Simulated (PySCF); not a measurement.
# Spin-rotation constants: `C=CC(Cl)(Cl)[C@H](F)Br`, C$_{4}$H$_{4}$BrCl$_{2}$F

Geometry (Å), atoms numbered from 1 in this order:
```xyz
12

C     2.006    0.131    0.239
C     0.882   -0.188   -0.374
C    -0.418   -0.491    0.293
Cl   -0.817   -2.232    0.009
Cl   -0.410   -0.209    2.045
C    -1.575    0.317   -0.294
F    -1.696    0.088   -1.617
Br   -1.241    2.221   -0.051
H     2.900    0.335   -0.322
H     2.074    0.206    1.311
H     0.825   -0.262   -1.452
H    -2.530    0.081    0.187
```

Method: GIAO B3LYP/pcSseg-1 magnetisability, rotational g tensor and spin-rotation constants, non-relativistic, gas phase in PySCF 2.14.0. Geometry: GFN2-xTB.

The calculation is non-relativistic, which matters for the atoms heavier than Zn.

**Question.** Give the nuclear spin-rotation constants along the inertial axes (H = +C I·J) beside the isotropic shieldings.

**Answer.** Rotational constants 1.3766, 0.7195, 0.6351 GHz. A star marks the isotopologue with that one atom substituted, in its own axes.
```csv
atom,isotope,Caa (kHz),Cbb (kHz),Ccc (kHz),mean (kHz),σ (ppm)
Cl4,35Cl,0.337,0.277,0.281,0.298,544.2
Cl5,35Cl,0.450,0.183,0.207,0.280,636.6
F7,19F,0.783,0.686,0.713,0.727,317.5
Br8,79Br,1.317,1.482,1.727,1.508,1871.7
H9,1H,-0.162,-0.074,0.060,-0.059,26.0
H10,1H,-0.161,0.024,-0.021,-0.053,25.5
H11,1H,-0.160,0.007,-0.008,-0.053,25.4
H12,1H,-0.134,-0.063,0.042,-0.052,25.1
C1,13C*,0.178,0.250,0.302,0.243,52.8
C2,13C*,0.223,0.258,0.313,0.265,40.2
C3,13C*,0.379,0.194,0.187,0.254,76.1
C6,13C*,0.410,0.195,0.208,0.271,63.6
```
For the geometry as given, no vibrational averaging.

**Question.** How do the rotational constants and the g tensor change when H9, H10, H11, H12 are replaced by deuterium?

**Answer.** Constants 1.2774, 0.7001, 0.6235 GHz; g -0.0067, -0.0093, -0.0101, against -0.0070, -0.0092, -0.0107 before.

Cost: the PySCF run behind this (12 atoms in its input) took 47 s of wall time on one thread of Arm Neoverse V1, with a peak memory of 0.94 GiB. The host was shared with other jobs, which can slow a run.
